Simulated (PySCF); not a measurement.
C₅H₆O, SMILES C=C1C=COC1. Atoms are numbered in the order given.

```xyz
12

C      0.0352    -2.1526     0.0000
C      0.0558    -0.8089     0.0000
C      1.1972     0.1004     0.0000
C      0.7159     1.3612     0.0000
O     -0.6329     1.4575     0.0000
C     -1.1559     0.1128     0.0000
H      0.9631    -2.7288     0.0000
H     -0.9041    -2.7113     0.0000
H      2.2454    -0.1899     0.0000
H      1.2460     2.3143     0.0000
H     -1.7883    -0.0109    -0.8944
H     -1.7883    -0.0109     0.8944
```

The structure is a stationary point at B3LYP-D3(BJ)/def2-SVP. Other conformers were not sampled.

Calculation: HF/def2-TZVP in PySCF.

ESP charges are fitted to the potential on shells at 1.4 to 2.0 van der Waals radii. Atomic charges (e):

```tsv
atom	meta-Löwdin	Löwdin	ESP fit	IAO	Mulliken
C1	-0.31	-0.22	-0.92	-0.36	-0.31
C2	0.04	-0.19	0.58	0.03	-0.01
C3	-0.23	-0.17	-0.68	-0.26	-0.25
C4	0.17	-0.19	0.20	0.15	0.10
O5	-0.42	0.17	-0.35	-0.43	-0.38
C6	0.06	-0.17	0.06	0.00	0.10
H7	0.11	0.12	0.30	0.14	0.13
H8	0.10	0.12	0.25	0.13	0.13
H9	0.12	0.14	0.26	0.15	0.14
H10	0.13	0.13	0.15	0.16	0.15
H11	0.11	0.13	0.08	0.14	0.11
H12	0.11	0.13	0.08	0.14	0.11
```

Computed Mayer and Wiberg (Löwdin basis) orders of the bonds:
```csv
bond,Mayer,Wiberg
C1–C2,1.81,2.02
C2–C3,1.03,1.21
C3–C4,1.88,1.93
C4–O5,1.06,1.59
C2–C6,1.00,1.10
O5–C6,0.88,1.32
C1–H7,0.98,0.89
C1–H8,0.98,0.90
C3–H9,0.96,0.85
C4–H10,0.97,0.88
C6–H11,0.97,0.88
C6–H12,0.97,0.88
```
